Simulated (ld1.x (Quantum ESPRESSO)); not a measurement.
Cutoff test, francium (Fr), TM

- Element: francium
- Generator: ld1.x (Quantum ESPRESSO) 7.5
- Type: norm-conserving Troullier–Martins (Kleinman–Bylander form)
- Functional: PBE
- Relativity: fully relativistic
- Frozen core: [Xe] 4f14 5d10
- Valence charge: 9
- Reference configuration: 6s2 6p6 6d0 7s0.5 7p0.5
- Partial waves: 6s (bound): rc 2.40 bohr; 6p (bound): rc 3.05 bohr; 6d (bound, empty): rc 4.20 bohr
- Local potential: all-electron potential smoothed inside 3.05 bohr (lloc = -1)
- Core correction: Bessel-smoothed model core inside 1.35 bohr

Open shells are filled in proportion to 2j + 1 (rel_dist='average').

Occupied shells without a wave of their own: 7p, 7s. They enter only through the test configuration that unscreens the potential, and ld1.x also counts them in the model core charge.

The pseudo-atom Hamiltonian at the reference potential is diagonalised in spherical Bessel functions j_l(qr) that vanish at 20 bohr, with q² up to the cutoff. All-electron valence levels (Ry): 6s -2.1315, 7s -0.1890, 6p1/2 -1.1972, 7p1/2 -0.0824, 6p3/2 -0.8614, 7p3/2 -0.0672, 6d3/2 -0.0505, 6d5/2 -0.0441.

Question: How do the lowest levels (Ry) of each channel move with the cutoff, and are there ghosts?

Answer:

```csv
cutoff (Ry),s #1,s #2,s #3,p1/2 #1,p1/2 #2,p1/2 #3,p1/2 #4,p3/2 #1,p3/2 #2,d3/2 #1,d5/2 #1,d5/2 #2,f #1,f #2,Σ f·Δε (mRy)
8,-2.0810,-0.1673,-0.0064,-82.3542,-1.1954,-0.0731,0.0399,-0.8566,-0.0659,-0.0490,-0.0425,0.0407,0.0549,0.1668,125.1
10,-2.1112,-0.1723,-0.0083,-125.0199,-1.1955,-0.0746,0.0386,-0.8583,-0.0660,-0.0490,-0.0425,0.0407,0.0549,0.1668,54.5
15,-2.1248,-0.1749,-0.0092,-174.6275,-1.1967,-0.0761,0.0373,-0.8606,-0.0661,-0.0490,-0.0425,0.0407,0.0549,0.1668,14.5
18,-2.1254,-0.1749,-0.0092,-176.4969,-1.1968,-0.0762,0.0372,-0.8606,-0.0661,-0.0490,-0.0425,0.0407,0.0549,0.1668,12.8
21,-2.1274,-0.1752,-0.0093,-176.5646,-1.1968,-0.0762,0.0372,-0.8606,-0.0661,-0.0490,-0.0425,0.0407,0.0549,0.1668,8.6
25,-2.1294,-0.1754,-0.0094,-176.8783,-1.1969,-0.0762,0.0372,-0.8607,-0.0661,-0.0490,-0.0425,0.0407,0.0549,0.1668,4.1
35,-2.1311,-0.1757,-0.0094,-177.0966,-1.1969,-0.0762,0.0372,-0.8607,-0.0661,-0.0490,-0.0425,0.0407,0.0549,0.1668,0.6
40,-2.1312,-0.1757,-0.0094,-177.1008,-1.1969,-0.0762,0.0372,-0.8607,-0.0661,-0.0490,-0.0425,0.0407,0.0549,0.1668,0.4
400,-2.1314,-0.1757,-0.0094,-177.1051,-1.1969,-0.0762,0.0372,-0.8607,-0.0661,-0.0490,-0.0425,0.0407,0.0549,0.1668,0.0
```

Result: ghost state, extra bound levels that the all-electron valence spectrum of the same l lacks: p1/2 at -2409.6 eV (a true bound ghost makes a file unfit for plane-wave use); 10 mRy is reached at 21 Ry and 1 mRy at 30 Ry.

Note: ghost state, extra bound levels that the all-electron valence spectrum of the same l lacks: p1/2 at -2409.6 eV. A true bound ghost makes a file unfit for plane-wave use. ld1.x takes every shell without a wave as core, so the model core holds the 7p, 7s electrons as well and exchange and correlation see them twice. This cancels in the reference configuration, but the file is broken for other ones, and its errors say nothing about a proper core correction. Its largest configuration-test error is -330 meV.

Run time: the calculation behind this needed 3.6 s of wall time on one thread (processor not recorded).
